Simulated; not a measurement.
Reactions of CH₃BrMgO, SMILES `C[O][Mg][Br]`.

Computed with an electronic-structure code on PBE0-D4/def2-TZVP structures; ΔE is electronic, products minus reactants. CCSD(T)/CBS adds triple-zeta CCSD(T) − MP2 to the extrapolated MP2 energy (def2 sets, frozen cores). This one scheme is used for every species, atoms too. DFT in def2-TZVPP. B3LYP here is the variant with VWN-RPA as its local correlation; programs differ in this. Open shells (•) are unrestricted, without spin–orbit coupling. Spin–orbit coupling would lower the free atoms: a little for C, O; clearly for Br. Bonds to Br, Mg, Se are less sure, by a few kJ/mol each and by 10 to 20 or more in all where they break to atoms, as the def2 sets lack core-valence functions. Scalar relativity is left out up to krypton. One conformer a species, not always the lowest.

| reaction | CCSD(T)/CBS(def2) (eV) |
| --- | --- |
| `C[O][Mg][Br]` + H₂S → `C[O][Mg][SH]` + HBr | 0.79 |
| `C[O][Mg][Br]` → `[MgH][Br]` + `C=O` | 2.34 |
| `C[O][Mg][Br]` + HBr → `[Br][Mg][Br]` + CH₃OH | -0.90 |
| `C[O][Mg][Br]` → Br• + C• + 3 H• + Mg (atom) + O• | ? |
| `C[O][Mg][Br]` + `OC(O)[SeH]` → `COC(O)[SeH]` + `[OH][Mg][Br]` | -0.19 |
| `C[O][Mg][Br]` + NH₃ → `[NH2][Mg][Br]` + CH₃OH | 0.65 |
| `C[O][Mg][Br]` + HCl → `C[O][Mg][Cl]` + HBr | 0.10 |
| `C[O][Mg][Br]` + H₂O → `C[O][Mg][OH]` + HBr | 0.98 |
| `C[O][Mg][Br]` + `C[Si](O)(O)F` → `CO[Si](C)(O)F` + `[OH][Mg][Br]` | ? |
| `C[O][Mg][Br]` + H₂O → `[OH][Mg][Br]` + CH₃OH | ? |

Problem. Fill in the missing values. (Estimate.)

Solution. The program gave: `C[O][Mg][Br]` → Br• + C• + 3 H• + Mg (atom) + O•: +24.65 eV; `C[O][Mg][Br]` + `C[Si](O)(O)F` → `CO[Si](C)(O)F` + `[OH][Mg][Br]`: -0.01 eV; `C[O][Mg][Br]` + H₂O → `[OH][Mg][Br]` + CH₃OH: +0.02 eV.

Largest T1 diagnostic: 0.015, for `C=O`.

Wall-clock times of runs on species here (2 to 13 atoms): PBE0-D4/def2-TZVPP single point (19 runs), 0.2 to 6.5 s each on 2 to 4 threads, plus one NVIDIA H100 GPU for one of the runs; PBE0-D4/def2-TZVP vibrational analysis (18 runs), 0.8 s to 2.9 min each on 2 to 4 threads, plus one NVIDIA H100 GPU for one of the runs. They ran on various AMD EPYC, Arm Neoverse and Intel Xeon processors (where recorded). Some hosts and some GPUs were shared with other jobs. The program was a development build.
